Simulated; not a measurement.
All-electron atom: the gold ion Au4+ in [Kr] 4d10 4f14 5s2 5p5.75 5d7.25 (fractional occupations, a model configuration). All-electron calculation, Dirac Kohn-Sham, BLYP, spin-unpolarised, spherical densities, point nucleus; open shells fill j = l - 1/2 first. Program: a radial shooting solver on a logarithmic mesh with Libxc functionals.

X-ray form factor f0, the Fourier transform of the density (f0(0) = 75):

| sin(theta)/lambda (1/angstrom) | f0 (electrons) |
|---|---|
| 0.05 | 74.383 |
| 0.1 | 72.620 |
| 0.15 | 69.945 |
| 0.2 | 66.671 |
| 0.25 | 63.104 |
| 0.3 | 59.496 |
| 0.4 | 52.757 |
| 0.5 | 47.013 |
| 0.6 | 42.206 |
| 0.8 | 34.526 |
| 1 | 28.507 |
| 1.25 | 22.828 |
| 1.5 | 18.980 |
| 2 | 14.779 |

The calculation behind this took 0.27 s of wall time on one thread (processor not recorded).
